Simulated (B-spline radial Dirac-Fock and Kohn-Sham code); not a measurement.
## Energy-loss ionisation edge M4 (3d3/2) of Ac

System: neutral actinium, [Rn] 6d1 7s2. The computed values come from a radial finite-basis atomic code: the first Born approximation with generalised oscillator strengths from a Dirac-Hartree-Slater potential (longitudinal and transverse terms; continuum final states only, so no white lines or fine structure). The edge is taken at 3370.0 eV (tabulated value).

Edge shape dσ/dE in barn per eV:

```tsv
E − edge (eV)	200 kV, 10 mrad	300 kV, 10 mrad	300 kV, 20 mrad
1	0.0716	0.0987	0.185
3	0.113	0.156	0.292
6	0.167	0.231	0.430
10	0.212	0.292	0.544
15	0.228	0.314	0.586
20	0.228	0.314	0.586
30	0.226	0.313	0.584
40	0.224	0.310	0.580
50	0.218	0.302	0.566
65	0.210	0.291	0.546
80	0.204	0.283	0.534
100	0.197	0.274	0.517
125	0.189	0.263	0.499
150	0.182	0.254	0.484
200	0.169	0.238	0.456
250	0.158	0.223	0.430
300	0.148	0.209	0.407
```

For the first setting the maximum lies 15 eV above the edge. The intensity 300 eV above the edge is 65 % of the maximum.
